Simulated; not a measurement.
Gas-phase electronic energies from the program, PBE0-D4/def2-TZVP geometries. CCSD(T)/CBS adds triple-zeta CCSD(T) − MP2 to the extrapolated MP2 energy (def2 sets, frozen cores). This one scheme is used for every species. Double bonds are as drawn, so ΔE can hold a change between cis and trans. DFT in def2-TZVPP. B3LYP here is the variant with VWN-RPA as its local correlation; programs differ in this. One conformer a species, not always the lowest.

`N/C([SiH3])=C\O` + `[OH][Al]([F])[Cl]` → `[OH][Al]([SiH3])[Cl]` + `N/C(F)=C\O`  (formal exchange of groups at the Si–C bond)

```csv
level,ΔE (eV)
B3LYP,2.36
SCS-MP2/def2-QZVPP,2.71
```

Q: What does CCSD(T)/CBS give? (An estimate is asked.)

A: Computed: +2.57 eV. The listed levels differ from it by -0.21, 0.14 eV.

Largest T1 diagnostic among the species: 0.013.

From PBE to PBE0 (25 % exact exchange), in def2-TZVPP and without D4, ΔE moves by +0.09 eV. The D4 term adds +0.06 eV with B3LYP and +0.03 eV with PBE0; it sums over pairs of atoms, weighted by their polarisabilities, and B3LYP, whose exchange is more repulsive, gets the larger term.

CCSD(T)/CBS has its own doubt, a few kJ/mol and more with outer-core shells, so smaller differences from it don't rank the levels.

Wall-clock times of runs on species here (5 to 9 atoms): CCSD(T)/def2-QZVPP single point, 3 s on one NVIDIA H100 GPU, with 2 threads; PBE0-D4/def2-TZVP vibrational analysis (3 runs), 35 s to 2.5 min each on 2 threads. They ran on various AMD EPYC and Arm Neoverse processors. The hosts and some GPUs were shared, and the program was a development build.
